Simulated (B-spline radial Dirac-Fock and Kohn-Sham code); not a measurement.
# Magnetic form factor of the 6d shell of Hs²⁺

System: Hs²⁺, [Rn] 5f14 6d5 7s1 (predicted ground configuration).

The run's input, task.json:

```json
{"items": [{
  "Z": 108,
  "q": 2,
  "cfg": [[1, 0, 2], [2, 0, 2], [2, 1, 6], [3, 0, 2], [3, 1, 6], [3, 2, 10], [4, 0, 2], [4, 1, 6], [4, 2, 10], [4, 3, 14], [5, 0, 2], [5, 1, 6], [5, 2, 10], [5, 3, 14], [6, 0, 2], [6, 1, 6], [6, 2, 5], [7, 0, 1]],
  "A": 269,
  "rrms": 5.9666,
  "do": ["scatter"],
  "s": [0.0, 0.05, 0.1, 0.15, 0.2, 0.25, 0.3, 0.35, 0.4, 0.45, 0.5, 0.6, 0.7, 0.8, 0.9, 1.0, 1.1, 1.2, 1.4, 1.6, 1.8, 2.0, 2.5, 3.0, 3.5, 4.0, 5.0, 6.0],
  "pz": [0, 0.1, 0.2, 0.3, 0.4, 0.5, 0.6, 0.8, 1.0, 1.2, 1.4, 1.6, 1.8, 2.0, 2.5, 3.0, 4.0, 5.0, 7.0, 10.0, 15.0, 20.0, 30.0, 40.0, 60.0, 100.0],
  "hv_scatter": [1000, 2000, 5000, 8047.8, 20000, 100000, 500000, 1000000]
}]}
```

Launch: `python xray_run.py task.json out`

The computed values come from a B-spline atomic structure program: relativistic Hartree-Fock (Dirac-Fock) wave functions, averaged over the configuration. ⟨j_K⟩ is the integral of the 6d radial density with the spherical Bessel function j_K(4πsr), s = sin θ/λ.

```
s (Å⁻¹)     ⟨j0⟩     ⟨j2⟩     ⟨j4⟩
      0   1.0000   0.0000   0.0000
   0.05   0.9280   0.0283   0.0003
    0.1   0.7409   0.0973   0.0046
   0.15   0.5056   0.1711   0.0181
    0.2   0.2873   0.2194   0.0419
   0.25   0.1236   0.2306   0.0704
    0.3   0.0221   0.2102   0.0961
   0.35  -0.0276   0.1710   0.1133
    0.4  -0.0419   0.1257   0.1200
   0.45  -0.0363   0.0832   0.1169
    0.5  -0.0220   0.0483   0.1064
    0.6   0.0073   0.0055   0.0746
    0.7   0.0223  -0.0081   0.0423
    0.8   0.0235  -0.0061   0.0183
    0.9   0.0172   0.0011   0.0042
      1   0.0093   0.0076  -0.0018
    1.1   0.0028   0.0114  -0.0025
    1.2  -0.0012   0.0122  -0.0005
    1.4  -0.0025   0.0085   0.0048
    1.6   0.0004   0.0033   0.0074
```

Radial moments of the shell: ⟨r²⟩ = 4.053, ⟨r⁴⟩ = 26.98, ⟨r⁶⟩ = 279.5 in powers of bohr.
